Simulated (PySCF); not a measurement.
C₃H₃ (SMILES [CH]=C=C), doublet (typed; the unrestricted solution is spin-contaminated), geometry from GFN2-xTB.

PySCF was given this input:
```python
from pyscf import gto, scf, mp

mol = gto.M(
    atom='''
C    -0.838092   -0.531368    0.745380
C     0.074855    0.047460   -0.066575
C     0.898241    0.569503   -0.798875
H    -0.839742   -0.327962    1.800851
H    -1.576441   -1.203947    0.348046
H     1.606158    1.018337   -1.428479
''',
    basis='def2-svp',
    charge=0,
    spin=1,
    verbose=4,
)

mf = scf.UHF(mol)
mf.kernel()

pt = mp.MP2(mf)
pt.kernel()
print('E(MP2) = %.10f' % pt.e_tot)
```

Q: Estimate the SCF-reference Mulliken (on the basis functions themselves) charges in atom order that MP2/def2-SVP in PySCF returns for this input.

A: C1 -0.09, C2 0.11, C3 -0.26, H4 0.08, H5 0.08, H6 0.07

Q: Estimate the SCF-reference dipole moment that MP2/def2-SVP returns for this input.

A: 0.13 D

Q: What is the computed number of basis functions (MP2/def2-SVP)?

A: 57

These values belong to the state on which the SCF converged, which isn't shown to be the lowest.
